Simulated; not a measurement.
C10H24NO3Ta⁻, that is Ta(NMe)(OiPr)3 with one electron more. Total charge -1; doublet. Geometry r2SCAN-D4/def2-SVP, that of the neutral singlet; atoms count from 1.

Cartesian coordinates in Å:
```
Ta 0.204 0.086 -0.148
N -1.117 0.423 -1.311
C -2.104 0.675 -2.298
H -2.548 1.685 -2.187
H -1.693 0.610 -3.325
H -2.941 -0.050 -2.237
O 1.783 -0.365 -1.161
C 3.096 -0.868 -1.011
C 3.078 -2.379 -1.201
C 3.676 -0.457 0.337
H 3.710 -0.415 -1.816
H 2.475 -2.852 -0.408
H 4.097 -2.796 -1.161
H 2.632 -2.636 -2.173
H 3.660 0.638 0.450
H 3.086 -0.899 1.160
H 4.717 -0.800 0.447
O -0.332 -1.360 0.990
C -1.414 -2.261 1.180
C -1.597 -3.121 -0.062
C -2.670 -1.484 1.545
H -1.131 -2.911 2.031
H -1.872 -2.487 -0.921
H -2.391 -3.870 0.088
H -0.663 -3.651 -0.307
H -2.496 -0.869 2.442
H -2.948 -0.814 0.714
H -3.513 -2.163 1.747
O 0.475 1.640 0.943
C -0.009 2.965 1.107
C -1.485 2.930 1.476
C 0.261 3.776 -0.152
H 0.564 3.403 1.948
H -2.062 2.471 0.655
H -1.874 3.945 1.656
H -1.641 2.330 2.386
H 1.334 3.757 -0.401
H -0.299 3.350 -1.002
H -0.046 4.825 -0.021
```

In the def2 sets Ta takes a core potential; there is no spin–orbit coupling. Single mean-field runs in def2-TZVP are fitted with def2-universal-jkfit. The highest occupied level of the charge -1 doublet lies above zero (up to 2.74 eV). By energy differences it is unbound by 1.55 eV (vertical, to the charge 0 singlet, at PBE0-D4/def2-TZVP) and held by the finite basis.

Q: Estimate the Mulliken populations of the heavy atoms from the PBE0/def2-TZVP orbitals of the program.

A: 
| atom | charge (e) | spin (α − β) | d electrons |
| --- | --- | --- | --- |
| Ta1 | 0.64 | 0.82 | 2.76 |
| N2 | -0.49 | -0.04 | – |
| C3 | -0.18 | -0.05 | – |
| O7 | -0.48 | 0.00 | – |
| C8 | 0.16 | 0.01 | – |
| C9 | -0.19 | -0.17 | – |
| C10 | -0.17 | -0.21 | – |
| O18 | -0.47 | 0.00 | – |
| C19 | 0.18 | -0.01 | – |
| C20 | -0.31 | -0.06 | – |
| C21 | -0.29 | -0.09 | – |
| O29 | -0.47 | 0.00 | – |
| C30 | 0.18 | -0.01 | – |
| C31 | -0.29 | -0.09 | – |
| C32 | -0.30 | -0.07 | – |
Mulliken values and Mayer orders depend strongly on the basis.

Q: Where does the spin sit?

A: Summed by element: Ta 0.82, N -0.04, C -0.75, H 0.98, O -0.01, of 1 unpaired in all. Largest on single atoms: Ta1 0.82, C10 -0.21, C9 -0.17.

Q: And the Mayer bond orders between bonded heavy atoms (over 0.3)?

A: Ta1–N2 2.02 (1.79 Å); Ta1–O7 1.03 (1.93 Å); Ta1–O18 0.97 (1.92 Å); Ta1–O29 0.96 (1.92 Å); N2–C3 0.97 (1.42 Å); O7–C8 1.02 (1.41 Å); C8–C9 0.99 (1.52 Å); C8–C10 1.01 (1.52 Å); O18–C19 1.02 (1.42 Å); C19–C20 0.99 (1.52 Å); C19–C21 0.98 (1.52 Å); O29–C30 1.02 (1.42 Å); C30–C31 0.98 (1.52 Å); C30–C32 0.99 (1.52 Å).
